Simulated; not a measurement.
InO (SMILES [O]=[In]), doublet, geometry from GFN2-xTB (such geometries of metal compounds can be far from the true shape) (core potentials on In); the program with PBE/def2-SVP.

Starting point, a job that works:

Input for the program:
Input:
```yaml
crystal:
  periodic: [false, false, false]
  atoms:
    - {symbol: In, position_ang: [-0.00000000, -0.00000000, -0.25925627]}
    - {symbol: O, position_ang: [0.00000000, 0.00000000, 1.58794468]}
basis:
  gaussian:
    orbitals: def2-SVP
hamiltonian:
  xc: pbe
magnetization: {spin_polarized: true, initial_magnetization: 1}
```

It converges to -265.16491 Eh.

Edit:
```diff
   xc: pbe
-magnetization: {spin_polarized: true, initial_magnetization: 1}
+magnetization: {spin_polarized: true, initial_magnetization: 3}
```

Question: What does the program do after this edit?

Answer: 3 unpaired electrons were typed, another state of the same parity. The run ends without an error, but with the wrong result: -265.02421 Eh against -265.16491 Eh for the correct input (88.3 kcal/mol). Signs: <S^2> 3.75 in place of 0.76.

Edit:
Input:
```diff
   gaussian:
-    orbitals: def2-SVP
+    orbital: def2-SVP
 hamiltonian:
```

Question: What does the program do after this edit?

Answer: A key is misspelt. The program stops before any SCF cycle: `Error: YAML parse error: error: line 8 column 5: unknown field 'orbital', expected one of orbitals, fitting, final_grid, nuclear_model, ghost_atoms, point_charges, symmetry_tolerance_ang, pivot_positions_ang, initial_orbitals, maximum_overlap, occupation`.

Edit:
Input:
```diff
   gaussian:
-    orbitals: def2-SVP
+  orbitals: def2-SVP
 hamiltonian:
```

Question: What does the program do after this edit?

Answer: The block under gaussian lost its indent. The program stops before any SCF cycle: `Error: YAML parse error: error: line 7 column 11: 'gaussian:' is empty; name the basis at 'orbitals', or remove the key`.

Edit:
```diff
 magnetization: {spin_polarized: true, initial_magnetization: 1}
+total_charge: 0.5
```

Question: What happens when this is run?

Answer: The charge isn't a whole number. The program stops before any SCF cycle: `Error: invalid value for 'total_charge': a molecule in open space takes a whole number`.
